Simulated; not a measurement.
```yaml
crystal:
  periodic: [false, false, false]
  atoms:
    - {symbol: Cl, position_ang: [-1.230402, -1.635619, 2.155700]}
    - {symbol: C, position_ang: [-1.693819, 4.156795, 2.300559]}
    - {symbol: C, position_ang: [-0.977959, 4.465136, 1.138370]}
    - {symbol: C, position_ang: [-0.417520, 3.435917, 0.366349]}
    - {symbol: C, position_ang: [-0.588053, 2.115902, 0.778945]}
    - {symbol: I, position_ang: [0.312948, 0.375941, -0.473002]}
    - {symbol: C, position_ang: [0.915143, -1.722132, -1.275391]}
    - {symbol: C, position_ang: [1.666935, -1.835105, -2.443198]}
    - {symbol: C, position_ang: [2.010469, -3.114380, -2.906811]}
    - {symbol: C, position_ang: [1.597569, -4.248893, -2.198968]}
    - {symbol: C, position_ang: [0.842350, -4.105952, -1.027799]}
    - {symbol: C, position_ang: [0.493282, -2.833340, -0.553648]}
    - {symbol: C, position_ang: [-1.295560, 1.783241, 1.928800]}
    - {symbol: C, position_ang: [-1.850309, 2.820755, 2.691625]}
    - {symbol: H, position_ang: [-2.131285, 4.960798, 2.902537]}
    - {symbol: H, position_ang: [-0.853898, 5.509540, 0.828688]}
    - {symbol: H, position_ang: [0.143670, 3.672518, -0.545529]}
    - {symbol: H, position_ang: [1.987507, -0.943102, -2.994774]}
    - {symbol: H, position_ang: [2.602121, -3.222191, -3.823522]}
    - {symbol: H, position_ang: [1.865678, -5.247271, -2.561766]}
    - {symbol: H, position_ang: [0.519312, -4.995250, -0.473940]}
    - {symbol: H, position_ang: [-0.100348, -2.692691, 0.370193]}
    - {symbol: H, position_ang: [-1.406051, 0.719367, 2.214769]}
    - {symbol: H, position_ang: [-2.411800, 2.580007, 3.601833]}
basis:
  gaussian: {orbitals: def2-TZVP, initial_orbitals: start.molden}
total_charge: -1
magnetization: {spin_polarized: true, initial_magnetization: 1}
hamiltonian: {xc: pbe0, dispersion: d4}
scf: {omitted_lower_state_checks: [starts]}
output: {orbitals: {seedname: orbitals}}
```

The file start.molden holds the orbitals of an earlier run on this structure, at another level or in another basis.

```sh
$ dft run in.yaml --threads 4 --pin off --events-out ev --progress --plain --max-ram 6963MiB
```

**Question.** Does this run fit into the memory that it is given?

**Answer.** No. It has 519 basis functions, and the program plans for 9 GiB where 7 GiB are given.

Time and hardware: the PBE0-D4/def2-TZVP single point behind this (24 atoms in its input) lasted 15 s of wall time on 4 threads of Arm Neoverse V2. The host was shared, so the time is rough. The program was a development build.
